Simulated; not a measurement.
All-electron atom: Mg IX in [He] 2s2.

All-electron calculation, Dirac Kohn-Sham, BLYP, spin-unpolarised, spherical densities, point nucleus. Program: a radial shooting solver on a logarithmic mesh with Libxc functionals.

Energy parts (eV):
| part | energy |
|---|---|
| total | -4419.086 |
| kinetic | 4432.963 |
| electron-nucleus | -9318.313 |
| Hartree | 721.422 |
| exchange-correlation | -255.159 |

Orbitals (lengths in bohr, moments of r in powers of bohr):
orbital  occ.  eigenvalue (eV)     <r>     <r^4>    <r^2>  <1/r>  small-component weight
1s1/2       2        -1573.983  0.1297  0.001313  0.02261  11.68                1.81e-03
2s1/2       2        -309.6803  0.5719    0.2470   0.3831  2.586                3.53e-04

The highest occupied level is 2s1/2 at -309.68 eV. Summed over all electrons, <r^2> = 0.8114 bohr^2, which gives a Langevin (diamagnetic) susceptibility term of -0.643 x 10^-6 cm^3/mol. For comparison, the ionisation energy in NIST's Atomic Spectra Database is 327.99 eV (semi-empirical). In exact Kohn-Sham theory the highest level is minus the ionisation energy, but local and semilocal functionals leave it too shallow, through self-interaction and a potential that decays too fast; potentials with the right tail come closer. The density falls to 0.001 e/bohr^3 at r = 1.48 bohr.

The run behind this needed 0.04 s of wall time on one thread (processor not recorded).
